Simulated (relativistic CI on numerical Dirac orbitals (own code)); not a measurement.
## U80+: computed level list

Computed by Dirac-Coulomb-Breit CI, KLI orbitals optimised for each configuration, model QED (radiative potential, 1s self-energy scaled to tabulated hydrogen-like ionisation energies), unscaled Slater integrals (own radial code, finite nucleus).

Configuration list (outside the closed core [Ne]): 3s2, 3s 3p, 3p2, 3s 3d, 3d2, 3p 3d, 3p 4s, 3d 4s, 3s 4s, 3s 4p, 3s 4d, 3s 4f, 3s 5s, 3s 5p, 4s2, 3s 5d. Levels of other configurations are missing.

| No. | Configuration | Term | J | E (eV) | % | jj configuration (%) |
| --- | --- | --- | --- | --- | --- | --- |
| 1 | 3s2 | 1S | 0 | 0.0 | 99 | closed (99) |
| 2 | 3s 3p | 3P° | 0 | 201.9 | 100 | 3s 3p1/2 (100) |
| 3 | 3s 3p | 3P° | 1 | 224.0 | 70 | 3s 3p1/2 (100) |
| 4 | 3p2 | 3P | 0 | 478.4 | 67 | 3p1/2^2 (99) |
| 5 | 3s 3p | 3P° | 2 | 1269.2 | 100 | 3s 3p3/2 (100) |
| 6 | 3s 3p | 1P° | 1 | 1318.7 | 69 | 3s 3p3/2 (100) |
| 7 | 3p2 | 1D | 2 | 1518.2 | 48 | 3p1/2 3p3/2 (71) |
| 8 | 3p2 | 3P | 1 | 1525.8 | 100 | 3p1/2 3p3/2 (100) |
| 9 | 3s 3d | 3D | 1 | 1550.5 | 100 | 3s 3d3/2 (100) |
| 10 | 3s 3d | 3D | 2 | 1575.7 | 54 | 3s 3d3/2 (71) |
| 11 | 3p 3d | 3F° | 2 | 1766.2 | 75 | 3p1/2 3d3/2 (100) |
| 12 | 3s 3d | 3D | 3 | 1776.7 | 100 | 3s 3d5/2 (100) |
| 13 | 3s 3d | 1D | 2 | 1799.0 | 66 | 3s 3d5/2 (98) |
| 14 | 3p 3d | 3D° | 1 | 1815.5 | 51 | 3p1/2 3d3/2 (100) |
| 15 | 3p 3d | 3P° | 2 | 2019.6 | 48 | 3p1/2 3d5/2 (100) |
| 16 | 3p 3d | 3F° | 3 | 2024.7 | 48 | 3p1/2 3d5/2 (100) |
| 17 | 3p2 | 3P | 2 | 2601.6 | 66 | 3p3/2^2 (100) |
| 18 | 3p2 | 1S | 0 | 2628.0 | 67 | 3p3/2^2 (100) |
| 19 | 3p 3d | 3D° | 2 | 2853.1 | 52 | 3p3/2 3d3/2 (100) |
| 20 | 3p 3d | 3F° | 3 | 2865.9 | 51 | 3p3/2 3d3/2 (99) |
| 21 | 3p 3d | 3P° | 0 | 2866.5 | 100 | 3p3/2 3d3/2 (100) |
| 22 | 3p 3d | 3P° | 1 | 2866.7 | 56 | 3p3/2 3d3/2 (100) |
| 23 | 3p 3d | 3F° | 4 | 3064.1 | 100 | 3p3/2 3d5/2 (100) |
| 24 | 3p 3d | 3P° | 2 | 3079.2 | 44 | 3p3/2 3d5/2 (100) |
| 25 | 3p 3d | 3D° | 3 | 3102.5 | 67 | 3p3/2 3d5/2 (99) |
| 26 | 3p 3d | 1P° | 1 | 3119.9 | 63 | 3p3/2 3d5/2 (100) |
| 27 | 3d2 | 3F | 2 | 3120.1 | 70 | 3d3/2^2 (100) |
| 28 | 3d2 | 3P | 0 | 3156.8 | 65 | 3d3/2^2 (100) |
| 29 | 3d2 | 3F | 3 | 3340.7 | 100 | 3d3/2 3d5/2 (100) |
| 30 | 3d2 | 3P | 2 | 3356.3 | 50 | 3d3/2 3d5/2 (100) |
| 31 | 3d2 | 1G | 4 | 3359.9 | 76 | 3d3/2 3d5/2 (100) |
| 32 | 3d2 | 3P | 1 | 3364.4 | 100 | 3d3/2 3d5/2 (100) |
| 33 | 3d2 | 3F | 4 | 3572.8 | 76 | 3d5/2^2 (100) |
| 34 | 3d2 | 1D | 2 | 3587.2 | 48 | 3d5/2^2 (100) |
| 35 | 3d2 | 1S | 0 | 3623.8 | 65 | 3d5/2^2 (99) |
| 36 | 3s 4s | 3S | 1 | 5524.7 | 100 | 3s 4s (100) |
| 37 | 3s 4s | 1S | 0 | 5546.2 | 100 | 3s 4s (100) |
| 38 | 3s 4p | 3P° | 0 | 5628.9 | 100 | 3s 4p1/2 (100) |
| 39 | 3s 4p | 3P° | 1 | 5630.7 | 67 | 3s 4p1/2 (100) |
| 40 | 3p 4s | 3P° | 0 | 5762.7 | 100 | 3p1/2 4s (100) |
| 41 | 3p 4s | 3P° | 1 | 5763.7 | 67 | 3p1/2 4s (100) |
| 42 | 3s 4p | 3P° | 2 | 6062.9 | 100 | 3s 4p3/2 (100) |
| 43 | 3s 4p | 1P° | 1 | 6069.1 | 67 | 3s 4p3/2 (100) |
| 44 | 3s 4d | 3D | 1 | 6164.9 | 100 | 3s 4d3/2 (100) |
| 45 | 3s 4d | 3D | 2 | 6166.0 | 62 | 3s 4d3/2 (100) |
| 46 | 3s 4d | 3D | 3 | 6261.9 | 100 | 3s 4d5/2 (100) |
| 47 | 3s 4d | 1D | 2 | 6264.4 | 62 | 3s 4d5/2 (100) |
| 48 | 3s 4f | 3F° | 2 | 6318.7 | 100 | 3s 4f5/2 (100) |
| 49 | 3s 4f | 3F° | 3 | 6322.5 | 70 | 3s 4f5/2 (98) |
| 50 | 3s 4f | 3F° | 4 | 6360.7 | 100 | 3s 4f7/2 (100) |
| 51 | 3s 4f | 1F° | 3 | 6368.9 | 70 | 3s 4f7/2 (98) |
| 52 | 3p 4s | 3P° | 2 | 6837.1 | 100 | 3p3/2 4s (100) |
| 53 | 3p 4s | 1P° | 1 | 6843.3 | 67 | 3p3/2 4s (100) |
| 54 | 3d 4s | 3D | 1 | 7087.2 | 100 | 3d3/2 4s (100) |
| 55 | 3d 4s | 3D | 2 | 7088.9 | 61 | 3d3/2 4s (100) |
| 56 | 3d 4s | 3D | 3 | 7316.0 | 100 | 3d5/2 4s (100) |
| 57 | 3d 4s | 1D | 2 | 7319.3 | 61 | 3d5/2 4s (100) |
| 58 | 3s 5s | 3S | 1 | 7966.1 | 100 | 3s 5s (100) |
| 59 | 3s 5s | 1S | 0 | 7973.8 | 100 | 3s 5s (100) |
| 60 | 3s 5p | 3P° | 0 | 8017.2 | 100 | 3s 5p1/2 (100) |
| 61 | 3s 5p | 3P° | 1 | 8017.8 | 67 | 3s 5p1/2 (100) |
| 62 | 3s 5p | 3P° | 2 | 8234.2 | 100 | 3s 5p3/2 (100) |
| 63 | 3s 5p | 1P° | 1 | 8236.3 | 67 | 3s 5p3/2 (100) |
| 64 | 3s 5d | 3D | 1 | 8283.8 | 100 | 3s 5d3/2 (100) |
| 65 | 3s 5d | 3D | 2 | 8284.4 | 62 | 3s 5d3/2 (100) |
| 66 | 3s 5d | 3D | 3 | 8333.6 | 100 | 3s 5d5/2 (100) |
| 67 | 3s 5d | 1D | 2 | 8334.9 | 62 | 3s 5d5/2 (100) |
| 68 | 4s2 | 1S | 0 | 11107.6 | 100 | closed (100) |

Energies count from the lowest computed level; ° marks odd parity. Filled j subshells are mostly left out of the jj labels.

The mean weight of the leading LS term, summed over parents, in these 68 levels is 78 %, and that of the leading jj configuration (from the same eigenvectors) 99 %, so the LS labels are nominal.

At this charge energies of transitions that change n are usually good to better than 1 %, and those within a shell (Δn = 0) to a few per cent.

LS names give the leading component of a level, which can be under half, so a name can repeat, a term be missing and a line seem to break the LS rules.

Run time: the run behind this took 0.69 s of wall time on one thread (processor not recorded).
